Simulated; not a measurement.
A set of 12 reactions (group exchange), with CCSD(T)/CBS values in kJ/mol:

| reaction | ΔE |
| --- | --- |
| `CC#C[O][GeH3]` + `CC(C)C#N` → `C[CH]([GeH3])C#N` + `CC#COC` | 97.4 |
| `C/C(O)=[N]\[AlH2]` + `[CH3][GeH]([F])[F]` → `[CH3][Ge]([F])([F])[AlH2]` + `CC(=N)O` | 68.6 |
| `C[SiH2][Zn][NH2]` + `[OH][AlH2]` → `C[SiH2][AlH][OH]` + `[NH2][ZnH]` | 21.7 |
| `C=C[SiH](O)O[SiH2]O` + `C=S` → `C=C[SiH2]O` + `O[SiH2]OC=S` | 169.6 |
| `C[SiH2]C=C(F)F` + `OC(Cl)Cl` → `C[SiH2]C(Cl)Cl` + `OC=C(F)F` | 56.9 |
| `O[SiH2]O[SiH2][SiH3]` + `COCC=O` → `COC[SiH2]O` + `O=CO[SiH2][SiH3]` | 105.0 |
| `C[SiH2]SS` + `C=C=CCC` → `C=C=C[SiH2]C` + `CCSS` | 45.7 |
| `[NH2][Sc]([O][SiH3])[O][SiH3]` + `C=C1CC1F` → `C=C1CC1(F)[SiH3]` + `[NH2][Sc]([OH])[O][SiH3]` | 117.1 |
| `BNC(C)O` + `CC(C)Cl` → `BC(C)(C)Cl` + `CC(N)O` | 137.6 |
| `C[O][In]([SH])[O]C` + `CCC` → `CCCC` + `C[O][In]([OH])[SH]` | -64.4 |
| `C[C@H]1B[Si@@H]1F` + `N=CC=O` → `CC(=N)C=O` + `F[SiH]1BC1` | -37.3 |
| `[Br][Ga]([Br])[Br]` + `CC(C)F` → `[CH3][Ga]([Br])[Br]` + `CC(F)Br` | 133.4 |

Calculated with an electronic-structure code (gas phase, PBE0-D4/def2-TZVP geometries, no zero-point term in ΔE). CCSD(T)/CBS adds triple-zeta CCSD(T) − MP2 to the extrapolated MP2 energy (def2 sets, frozen cores). This one scheme is used for every species. Functionals use def2-TZVPP. B3LYP here is the variant with VWN-RPA as its local correlation; programs differ in this. def2 core potentials past Kr. For Br, Ga, Ge, In, Sc outer-core shells are correlated without core-valence functions, which leaves a few kJ/mol of doubt a bond. Scalar relativity is left out up to krypton. One conformer a species, not always the lowest. Close contacts that the SMILES don't draw, and that count in the energies: Cl···B 2.09 Å in `BC(C)(C)Cl`.

(1) Give the mean, mean absolute and largest difference (level minus CCSD(T)/CBS, kJ/mol) for: PBE-D4, PBE0-D4, B3LYP-D4, ωB97X-V, ωB97M-V, B2PLYP, PBE, PBE0, B3LYP, HF/def2-TZVPP, MP2/def2-TZVPP, CCSD(T)/def2-TZVPP, HF/def2-QZVPP, MP2/def2-QZVPP. (An estimate is asked.)

The largest T1 diagnostic in the set is 0.016, for `C=S` (customary mark 0.02).

CCSD(T)/CBS is a level of theory with its own doubt, and the functionals carry their triple-zeta basis error, so these figures describe this set and don't rank the functionals.

Results:

(1) The calculation gave: 
```
             level  mean  mean absolute  largest
            PBE-D4  -8.9           11.7    -34.8
           PBE0-D4  -5.1            6.3    -22.2
          B3LYP-D4  -0.4            4.3    -14.0
           ωB97X-V  -2.2            4.4    -13.6
           ωB97M-V  -1.3            3.3     -8.4
            B2PLYP   1.3            4.1    -13.8
               PBE  -8.5           11.3    -40.2
              PBE0  -4.8            6.4    -27.2
             B3LYP   0.3            4.7    -22.3
     HF/def2-TZVPP  10.8           13.1     28.1
    MP2/def2-TZVPP   1.2            3.1     12.0
CCSD(T)/def2-TZVPP   0.5            2.2     -4.9
     HF/def2-QZVPP  11.4           13.7     29.6
    MP2/def2-QZVPP   1.1            3.0     10.7
```

Wall-clock times of runs on species here (4 to 15 atoms): PBE-D4/def2-TZVPP single point (48 runs), 0.7 to 9.5 s each on 2 to 4 threads, plus one NVIDIA H100 GPU for 4 of the runs; B3LYP-D4/def2-TZVPP single point (48 runs), 0.85 to 12 s each on 2 to 4 threads, plus one NVIDIA H100 GPU for 4 of the runs; B97M-V/def2-TZVPP single point (34 runs), 1.9 to 19 s each on 2 to 4 threads, plus one NVIDIA H100 GPU for 3 of the runs; MP2/def2-QZVPP single point (44 runs), 3.5 to 48 s each on 2 to 4 threads, plus one NVIDIA H100 GPU for 6 of the runs; PBE0-D4/def2-TZVP relaxation (48 runs), 2.9 s to 2.9 min each on 2 to 4 threads, plus one NVIDIA H100 GPU for 5 of the runs; CCSD(T)/def2-TZVPP single point (46 runs), 1.8 s to 14 min each on 2 to 4 threads, plus one NVIDIA H100 GPU for 6 of the runs. They ran on various AMD EPYC, Arm Neoverse and Intel Xeon processors (where recorded). Some hosts and some GPUs were shared, and the program was a development build.
